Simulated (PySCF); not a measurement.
**Core binding energy against partial charge**

(Me2Al-mu-Et)2, C8H22Al2.
Geometry (PBE0-D3(BJ)/def2-SVP, Å), atoms numbered from 1 in this order:
```xyz
32
C8H22Al2 angstrom
Al    -0.698   -1.109    0.234
C      0.004   -2.945    0.170
C     -2.582   -0.787    0.674
C      0.484    0.009    1.657
C     -0.274    1.073    2.454
Al     1.147    0.595   -0.316
C      2.854   -0.312   -0.680
C      1.028    2.551   -0.404
C     -0.330   -0.188   -1.689
C     -1.413    0.787   -2.158
H     -0.567   -3.565   -0.543
H     -0.075   -3.445    1.150
H      1.062   -2.996   -0.135
H     -2.885    0.272    0.671
H     -3.236   -1.318   -0.040
H     -2.819   -1.194    1.673
H      1.576    0.155    1.795
H      0.389   -0.973    2.165
H      0.062    1.115    3.502
H     -0.136    2.076    2.025
H     -1.356    0.876    2.463
H      3.224   -0.071   -1.692
H      2.797   -1.410   -0.611
H      3.639    0.017    0.023
H      0.024    2.962   -0.217
H      1.348    2.907   -1.398
H      1.712    3.013    0.329
H      0.573   -0.060   -2.323
H     -0.598   -1.220   -1.995
H     -1.144    1.829   -1.935
H     -2.375    0.591   -1.663
H     -1.582    0.716   -3.244
```

Binding energies: delta-SCF UKS SCAN, pcX-2 on the ionised atom, pcseg-1 elsewhere, spin-free X2C (PySCF). Charges: PBE0/pcSseg-1 (pcSseg-2 on Al) ground-state density, for the ionised atom.

```tsv
atom	environment	C 1s (eV)	Mulliken (e)	IAO (e)	Hirshfeld (e)	ESP (e)
C2	carbon bonded to Al and 3 H	289.09	-0.676	-0.791	-0.280	-0.998
C4	carbon bonded to 2 Al, C and 2 H	290.07	-0.740	-0.622	-0.170	-0.253
C5	carbon bonded to C and 3 H	290.53	-0.229	-0.394	-0.109	-0.329
```

Task: How well does each charge scheme correlate with the binding energies over these sites?

Result: Hirshfeld: r = 1.00, slope 8.4 eV per e; IAO: r = 0.96, slope 3.5 eV per e; ESP: r = 0.92, slope 1.6 eV per e; Mulliken: r = 0.67, slope 1.8 eV per e. Hirshfeld charges have the highest r, on only 3 points.

Task: The point-charge model writes a binding energy as kq + V + constant, with V the potential of the other atoms' charges at the site. What does it give with the Hirshfeld charges?

Result: V = Σ 14.40 eV Å × q/r over all other atoms: +3.33 eV at C2, +3.14 eV at C4, +1.60 eV at C5. Fitting binding energy − V to q gives k = 17.5 eV per e and leaves an rms residual of 0.40 eV, against 0.02 eV for the fit on q alone. The model has no term for differences in relaxation between sites.

Isolated species at its PBE0-D3(BJ)/def2-SVP geometry, gas phase.

Run times: of two timed runs behind this (inputs of 32 atoms), the shorter needed 2.4 min of wall time and the longer 3.2 min, on 2 threads of AMD EPYC 7R43. Among them: PBE0/pcSseg-1 Al:pcSseg-2 NMR shielding, 2.4 min. The hosts were shared with other jobs.
